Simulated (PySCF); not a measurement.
Work out the structure from these simulated measurements.

Formula: C3H2ClN3.

- Polarisability: 67.4 au [B3LYP/def2-SVPD]
- 1H NMR: chemical shifts (computed TMS as zero) by class: 9.26 (2 H) ppm [GIAO PBE0/pcSseg-1]
- NMR, other nuclei: isotropic shieldings of nuclei other than C and H, by class: -256 (1 N), -173 (2 N), 741 (1 Cl) ppm [GIAO PBE0/pcSseg-1]
- 13C NMR: chemical shifts (computed TMS as zero) by class: 153.9 (2 C), 148.6 (1 C) ppm [GIAO PBE0/pcSseg-1]
- Dipole: 3.79 D [B3LYP/def2-SVPD]
- Rotational structure: rotational constants A, B, C: 6.465, 1.617, 1.293 GHz [GFN2-xTB]

Electronic properties: PySCF, gas phase, density fitting. Levels stand in brackets. Isolated species at its GFN2-xTB geometry, gas phase. NMR classes are plain means over equivalent atoms (diastereotopic ones count apart unless rotation or inversion swaps them), as if these changed places fast.

Q: Give a SMILES that accounts for the data.

A: Numbering: `[Cl:1][c:2]1[cH:3][n:4][n:5][n:6][cH:7]1`. Its formula, C3H2ClN3, gives 4 degrees of unsaturation: 1 ring and 3 π bonds in the structure found (Kekulé form). 3 carbons fall into 2 classes; from least to most shielded: aromatic CH next to a ring nitrogen [C3/C7] (153.9 ppm, 2 C), aromatic C–Cl carbon [C2] (148.6 ppm). All hydrogens form one class (9.26 ppm): aromatic hydrogen. The other shieldings belong to: -256 ppm, pyridine-type nitrogen [N5]; -173 ppm, pyridine-type nitrogen [N4/N6]; 741 ppm, aryl chlorine [Cl1]. The optimised geometry has point group C2v and is an asymmetric top. Structure: `c1nnncc1Cl`. Computed isomers that give other values at the same levels: `Clc1nccnn1` (13C chemical shifts (computed TMS as zero) by class: 176.9 (1 C), 154.2 (1 C), 153.8 (1 C) ppm); `Clc1ccnnn1` (13C chemical shifts (computed TMS as zero) by class: 170.9 (1 C), 153.0 (1 C), 125.3 (1 C) ppm). The assignments are read from this structure; whether some other isomer fits the data as well wasn't checked.

Wall time of the runs with 9 atoms in the input: PBE0/pcSseg-1 NMR shielding (3 runs), 9.2 to 20 s each; TDDFT B3LYP/def2-SVPD, 46 s. They ran on one thread of various Arm Neoverse processors (where recorded). The times give a sense of scale, and aren't a controlled comparison. Some hosts were shared, so the times are rough.
